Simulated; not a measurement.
K2+, 17 electrons, occupied as [Ne] 3s2 3p5. Calculated with a radial shooting solver on a logarithmic mesh with Libxc functionals: Dirac Kohn-Sham, XLYP, spin-unpolarised, spherical densities, point nucleus; open shells fill j = l - 1/2 first.

Normalised radial functions P(r) = r R(r) (large component), r in bohr:

```
   r/bohr * 1s1/2, o 3s1/2 (the largest magnitude, 3.15, reaches the edge; | marks zero, & curves that meet)
 0.004387                             |o    *
 0.004947                             |o    *
 0.005622                             |o     *
  0.00639                             |o      *
 0.007205                             |o       *
 0.008189                             |o        *
 0.009307                             |o         *
  0.01049                             |o          *
  0.01193                             |o           *
  0.01345                             |o             *
  0.01528                             | o             *
  0.01737                             | o              *
  0.01958                             | o                *
  0.02226                             | o                 *
   0.0253                             | o                   *
  0.02852                             | o                    *
  0.03242                             | o                     *
  0.03685                             | o                      *
  0.04154                             | o                       *
  0.04722                             | o                        *
  0.05366                             | o                        *
  0.06051                             | o                        *
  0.06877                             | o                       *
  0.07816                             |o                       *
  0.08812                             |o                     *
   0.1002                             o                    *
   0.1138                             o                  *
   0.1283                            o|               *
   0.1459                           o |            *
   0.1645                          o  |          *
   0.1869                          o  |       *
   0.2125                         o   |     *
   0.2395                         o   |   *
   0.2723                         o   |  *
   0.3094                         o   | *
   0.3489                          o  |*
   0.3965                           o *
   0.4507                            o*
   0.5081                             *o
   0.5775                             *  o
   0.6564                             *    o
   0.7401                             *     o
   0.8411                             *       o
    0.956                             *       o
    1.078                             *        o
    1.225                             *       o
    1.392                             *      o
     1.57                             *     o
    1.784                             *    o
    2.012                             *   o
    2.286                             * o
    2.599                             * o
     2.93                             *o
     3.33                             &
    3.785                             &
    4.267                             &
     4.85                             &
    5.512                             &
    6.215                             &
    7.064                             &
```

1s1/2: eigenvalue -3548.4 eV, 0 radial nodes, <r> = 0.0810 bohr, 90 % of the charge inside 0.145 bohr. 3s1/2: eigenvalue -56.150 eV, 2 radial nodes at r = 0.107, 0.480 bohr, <r> = 1.23 bohr, 90 % of the charge inside 1.85 bohr.

Cost: the run behind this took 0.08 s of wall time on one thread (processor not recorded).
